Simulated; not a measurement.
Task: Charge is removed step by step from the 7s up level of Es+, starting from [Rn] 5f11 7s(up 1, down 0). Calculated with a radial shooting solver on a logarithmic mesh with Libxc functionals: scalar-relativistic Kohn-Sham, PBE, spin-polarised, spherical densities, finite nucleus; open shells are filled with parallel spins first (spin-orbit coupling, left out, can overturn this in heavy ions); Fermi nuclear charge, rms radius 5.85 fm (estimated from 0.836 A^(1/3) + 0.57 fm). At the starting occupation the eigenvalue is -9.823 eV. Estimate the energy to remove one whole electron from this level, the eigenvalue at the end, and how far E(n) bends from a straight line.

Result: Delta-SCF 12.715 eV; final eigenvalue -15.653 eV; the deviation from the straight line is -0.737 eV at 0.5 electron removed, the largest on the grid computed. Slater's transition state (half an electron removed) gives 12.700 eV. Integrating minus the eigenvalue over the occupation (Janak's theorem) gives 12.722 eV. In this scalar-relativistic scheme the density is built from large components alone, so the theorem holds only approximately. The mean slope of the eigenvalue, de/dn, is 5.83 eV per electron. Ionisation energy of Es+ in the NIST Atomic Spectra Database: 12.2 eV (semi-empirical).

Time and hardware: 5 timed runs behind this took 0.52 to 0.54 s of wall time each (median 0.53 s), on one thread (processor not recorded).
